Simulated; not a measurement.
Reactions of `C[O][GeH]([OH])[OH]`.

Calculated with an electronic-structure code (gas phase, PBE0-D4/def2-TZVP geometries, no zero-point term in ΔE). CBS: MP2 limit from def2 TZ/QZ plus the TZ coupled-cluster correction, frozen cores. This one scheme is used for every species. DFT in def2-TZVPP. B3LYP here is the variant with VWN-RPA as its local correlation; programs differ in this. No spin–orbit coupling; open shells (•) take unrestricted orbitals. For Ge outer-core shells are correlated without core-valence functions, which leaves a few kJ/mol of doubt a bond. Scalar relativity is left out up to krypton. One conformer a species, not always the lowest.

| reaction | B3LYP-D4 (kJ/mol) | CCSD(T)/CBS(def2) (kJ/mol) |
| --- | --- | --- |
| `C[O][GeH]([OH])[OH]` + H₂ → `[OH][GeH2][OH]` + CH₃OH | 35 | 37 |
| `C[O][GeH]([OH])[OH]` → `C[O][GeH][OH]`• + `[OH]`• | 439 | 481 |
| `C[O][GeH]([OH])[OH]` → CH₃OH + `[OH][Ge][OH]` | 67 | 88 |
| `C[O][GeH]([OH])[OH]` + `O[SiH3]` → `[OH][GeH]([OH])[O][SiH3]` + CH₃OH | -16 | -16 |
| `C[O][GeH]([OH])[OH]` + `C1=NC1` → `CC1C=N1` + `[OH][GeH]([OH])[OH]` | -63 | -71 |
| `C[O][GeH]([OH])[OH]` + `CF` → `[OH][GeH]([OH])[CH2]F` + CH₃OH | 75 | 76 |
| `C[O][GeH]([OH])[OH]` + H₂ → `C[O][GeH2][OH]` + H₂O | 36 | 35 |
| `C[O][GeH]([OH])[OH]` + HCl → `C[O][GeH]([OH])[Cl]` + H₂O | -40 | -38 |
| `C[O][GeH]([OH])[OH]` + H₂O → `[OH][GeH]([OH])[OH]` + CH₃OH | 1 | 3 |
| `C[O][GeH]([OH])[OH]` + H–F → `[OH][GeH]([OH])[F]` + CH₃OH | -35 | -27 |

Largest T1 diagnostic: 0.015, for `C[O][GeH][OH]`•.

Wall-clock times of runs on species here (2 to 11 atoms): PBE0-D4/def2-TZVPP single point (20 runs), 0.05 to 6 s each; PBE0-D4/def2-TZVP vibrational analysis (18 runs), 0.15 s to 3.4 min each. They ran on 2 to 4 threads of various AMD EPYC, Arm Neoverse and Intel Xeon processors (where recorded). Some hosts were shared, and the program was a development build.
